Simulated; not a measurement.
`C=C[SiH2]BN` + NH₃ → `NB[SiH2]N` + `C=C`  (ligand exchange at the Si–C bond)

Gas-phase electronic energies from the program, PBE0-D4/def2-TZVP geometries. CBS: MP2 limit from def2 TZ/QZ plus the TZ coupled-cluster correction, frozen cores. This one scheme is used for every species. Functionals use def2-TZVPP. Each species was taken in one conformer, which may not be the lowest.

```json
{"level": "PBE0-D4", "ΔE (kJ/mol)": "-30.3"}
{"level": "SCS-MP2/def2-TZVPP", "ΔE (kJ/mol)": "-36.2"}
```

(1) What does CCSD(T)/CBS give? (An estimate is asked.)

Largest T1 diagnostic among the species: 0.013.

Results:

(1) The program gave: -34.0 kJ/mol. The listed levels differ from it by 3.7, -2.2 kJ/mol.

The D4 term adds +3.8 kJ/mol with B3LYP and +2.3 kJ/mol with PBE0; it sums over pairs of atoms, weighted by their polarisabilities, and B3LYP, whose exchange is more repulsive, gets the larger term. In def2-TZVPP, CCSD(T) changes the Hartree–Fock value by +13.8 kJ/mol (the triples alone add +2.6 kJ/mol) and MP2 changes it by +13.9 kJ/mol.

B3LYP here is the variant with VWN-RPA as its local correlation; programs differ in this.

CCSD(T)/CBS has its own doubt, a few kJ/mol and more with outer-core shells, so smaller differences from it don't rank the levels.

Wall-clock times of runs on species here (4 to 13 atoms): PBE0-D4/def2-TZVPP single point (4 runs), 0.46 to 2.9 s each; CCSD(T)/def2-TZVPP single point (4 runs), 1.6 s to 5.9 min each. They ran on 2 to 4 threads of AMD EPYC 7R13 or Arm Neoverse V2. The hosts were shared, so the times are rough. The program was a development build.
